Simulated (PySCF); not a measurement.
C₃H₇O (SMILES [CH2]OCC), doublet, geometry from GFN2-xTB.

Here is a job for PySCF.
```python
from pyscf import gto, scf, dft

mol = gto.Mole()
mol.atom = '''
    O     0.14434248   -0.71865049    0.06704672
    C    -0.00735297    0.66567307   -0.15110874
    C     1.41359214   -1.20072338   -0.00771175
    C    -1.46730800    1.03482609    0.05751251
    H     0.63533161    1.22500290    0.54554056
    H     0.30787533    0.91508609   -1.17552643
    H     2.24302783   -0.52408483    0.10334617
    H     1.49766945   -2.23160741    0.27195205
    H    -2.09236672    0.47669124   -0.63408957
    H    -1.77138668    0.79098958    1.07190966
    H    -1.60847770    2.09847161   -0.11165822
'''
mol.basis = '6-31g**'
mol.spin = 1
mol.verbose = 4
mol.build()

mf = dft.UKS(mol)
mf.xc = 'revpbe'
mf.kernel()
```

### Question
Estimate the HOMO energy that REVPBE/6-31G** run with PySCF returns for this input.

### Answer
-3.16 eV

### Question
What Mulliken (on the basis functions themselves) charges in atom order does REVPBE/6-31G** give?

### Answer
O1 -0.37, C2 0.03, C3 -0.08, C4 -0.37, H5 0.10, H6 0.11, H7 0.09, H8 0.11, H9 0.14, H10 0.13, H11 0.12

### Question
What <S^2> does REVPBE/6-31G** give?

### Answer
0.752

These values belong to the state on which the SCF converged, which isn't shown to be the lowest.
